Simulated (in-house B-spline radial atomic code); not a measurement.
Inner levels of bohrium as electrons are removed. A shift is the extra binding of the orbital against the neutral atom ([Rn] 5f14 6d5 7s2). The density at the nucleus is averaged over the nuclear charge. Computed with a radial B-spline atomic code at the basis-set limit: Dirac-Hartree-Fock, average of the configuration, finite nuclei.

```tsv
ion	configuration	shift of 6p1/2 (eV)	shift of 5p1/2 (eV)	shift of 4d3/2 (eV)	radius of 6p1/2 (bohr)	radius of 5p1/2 (bohr)	radius of 4d3/2 (bohr)	Σ<r²> (bohr²)	change of density at nucleus (bohr⁻³)
Bh7+	[Rn] 5f14	83.78	86.821	87.158	1.1216	0.51229	0.27737	34.551	-700.2
Bh8+	[Rn] 5f13	?	?	?	?	?	?	?	?
Bh9+	[Rn] 5f12	?	?	?	?	?	?	?	?
Bh10+	[Rn] 5f11	147.08	165.71	168.88	1.0688	0.5101	0.27723	29.676	1468
Bh11+	[Rn] 5f10	169.35	193.78	198.25	1.0528	0.50923	0.27717	28.289	2275.7
Bh12+	[Rn] 5f9	192.17	222.68	228.61	1.0375	0.5083	0.27709	26.994	3123.9
Bh13+	[Rn] 5f8	215.51	252.35	259.93	1.0229	0.50731	0.27701	25.779	4012.2
Bh14+	[Rn] 5f7	239.35	282.77	292.18	1.0089	0.50625	0.27692	24.635	4939.6
Bh15+	[Rn] 5f6	?	?	?	?	?	?	?	?
Bh16+	[Rn] 5f5	288.51	345.74	359.39	0.98254	0.50398	0.2767	22.532	6911
```

**Question.** Fill in the row of Bh8+.

**Answer.** shift of 6p1/2 (eV): 104.26; shift of 5p1/2 (eV): 112.17; shift of 4d3/2 (eV): 113.29; radius of 6p1/2 (bohr): 1.1032; radius of 5p1/2 (bohr): 0.51163; radius of 4d3/2 (bohr): 0.27733; Σ<r²> (bohr²): 32.786; change of density at nucleus (bohr⁻³): -21.3.

**Question.** Fill in the row of Bh9+.

**Answer.** shift of 6p1/2 (eV): 125.37; shift of 5p1/2 (eV): 138.48; shift of 4d3/2 (eV): 140.55; radius of 6p1/2 (bohr): 1.0856; radius of 5p1/2 (bohr): 0.5109; radius of 4d3/2 (bohr): 0.27729; Σ<r²> (bohr²): 31.169; change of density at nucleus (bohr⁻³): 702.

**Question.** Fill in the row of Bh15+.

**Answer.** shift of 6p1/2 (eV): 263.69; shift of 5p1/2 (eV): 313.91; shift of 4d3/2 (eV): 325.34; radius of 6p1/2 (bohr): 0.99544; radius of 5p1/2 (bohr): 0.50514; radius of 4d3/2 (bohr): 0.27681; Σ<r²> (bohr²): 23.555; change of density at nucleus (bohr⁻³): 5906.

Time and hardware: 11 timed runs behind this took 1.2 to 2.6 s of wall time each (median 1.7 s), on one thread (processor not recorded).
